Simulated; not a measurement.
```yaml
crystal:
  periodic: [false, false, false]
  atoms:
    - {symbol: C, position_ang: [0.194693, 1.529900, -0.383582]}
    - {symbol: Si, position_ang: [-0.354136, 0.009487, 0.736151]}
    - {symbol: C, position_ang: [0.484773, -1.337211, 0.053763]}
    - {symbol: F, position_ang: [1.770001, -1.291755, 0.304215]}
    - {symbol: H, position_ang: [-0.852003, 2.482326, -0.366182]}
    - {symbol: H, position_ang: [-0.161544, 1.376365, -1.753009]}
    - {symbol: H, position_ang: [1.266100, 1.572731, -0.100556]}
    - {symbol: H, position_ang: [-0.467744, 0.269550, 2.024746]}
    - {symbol: H, position_ang: [-1.915357, -0.327707, 0.451096]}
    - {symbol: H, position_ang: [0.335626, -1.926095, -1.027105]}
    - {symbol: H, position_ang: [-0.062907, -2.193388, 0.500936]}
basis:
  gaussian: {orbitals: ANO-RCC-VTZP, final_grid: {core_spheres: 1, valence_spheres: 1, degree: 5}}
hamiltonian: {xc: {name: r2SCAN}}
```

```sh
$ dft run in.yaml --threads 2 --pin off --events-out ev --progress --plain --max-ram 4352MiB
```

Shortened log:

```
Functional definition: r2SCAN
  name "r2SCAN"
  cite "Furness, Kaplan, Ning, Perdew & Sun, J. Phys. Chem. Lett. 11, 8208 (2020) doi:10.1021/acs.jpclett.0c02405"
  cite "Furness, Kaplan, Ning, Perdew & Sun, J. Phys. Chem. Lett. 11, 9248 (2020) doi:10.1021/acs.jpclett.0c03077"
  parent r2scan
  parameter k0 = 0.174
  parameter k1 = 0.065
  parameter a1 = 4.9479
  exchange = r2scan_x(k0 = k0, k1 = k1, a1 = a1)
  correlation = r2scan_c
1397 factors; their error is unknown
mean field evaluation 1: about -12788.2567 eV, gradient 6.1e1 eV
mean field evaluation 2: about -12773.5574 eV, gradient 8.7e1 eV
mean field evaluation 4: about -12797.0799 eV, gradient 4.6e0 eV
mean field evaluation 8: about -12751.9775 eV, gradient 1.1e2 eV
mean field evaluation 16: about -12768.1187 eV, gradient 1.6e-1 eV
a density is far from that of the atoms, so the factors are made again for it
1434 factors; integrals over basis functions are off by at most 1.1e-3 eV
mean field -12768.11837963 eV, -469.2196959098 hartree, gradient 1.9e-5 eV, S^2 0.000000; 0 other end points of the search recorded, 0 dependent functions left out
reference -12768.11840950 eV, -469.2196970075 hartree; 21, 21 occupied and 201, 201 virtual orbitals, 1434 factors
Total energy: -12768.11840950 eV, -469.2196970075 hartree
Relativity: scalar
```

In this input the integration grid is far too coarse. The run converged. The result belongs to that input, not to the molecule as meant.
